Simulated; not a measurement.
`CN[Si](F)(F)NC` + `NC[TeH]` → `CN[Si](N)(F)F` + `CNC[TeH]`  (redistribution)

Calculated with an electronic-structure code (gas phase, PBE0-D4/def2-TZVP geometries, no zero-point term in ΔE). CCSD(T)/CBS is the MP2 limit (def2-TZVPP, def2-QZVPP) plus CCSD(T) − MP2 in def2-TZVPP, frozen cores. Functionals use def2-TZVPP. B3LYP here is the variant with VWN-RPA as its local correlation; programs differ in this. def2 core potentials past Kr. For Te outer-core shells are correlated without core-valence functions, which leaves a few kJ/mol of doubt a bond. Each species was taken in one conformer, which may not be the lowest.

Is it downhill or uphill in electronic energy at CCSD(T)/CBS, and by how much? (Estimate.)

The program gave: Downhill: ΔE = -15.9 kJ/mol.

What do these levels give: PBE-D4, r2SCAN-D4, ωB97M-V, PBE, PBE0, B3LYP, MP2/def2-TZVPP, SCS-MP2/def2-TZVPP, CCSD/def2-TZVPP, CCSD(T)/def2-TZVPP, SCS-MP2/def2-QZVPP, CCSD/CBS(def2)? (An estimate is asked.)

Computed: PBE-D4 -12.4, r2SCAN-D4 -14.9, ωB97M-V -13.9, PBE -13.5, PBE0 -13.9, B3LYP -13.3, MP2/def2-TZVPP -17.7, SCS-MP2/def2-TZVPP -16.1, CCSD/def2-TZVPP -15.0, CCSD(T)/def2-TZVPP -15.4, SCS-MP2/def2-QZVPP -16.4, CCSD/CBS(def2) -15.5 kJ/mol.

Largest T1 diagnostic among the species: 0.010.

Wall-clock times of runs on species here: CCSD(T)/def2-TZVPP single point (4 runs), 8.5 s to 7.1 min each. They ran on 2 to 4 threads of AMD EPYC 7R13 or Arm Neoverse V1 (where recorded), plus one NVIDIA H100 GPU for one of the runs. Some shared hosts and GPUs; development build.
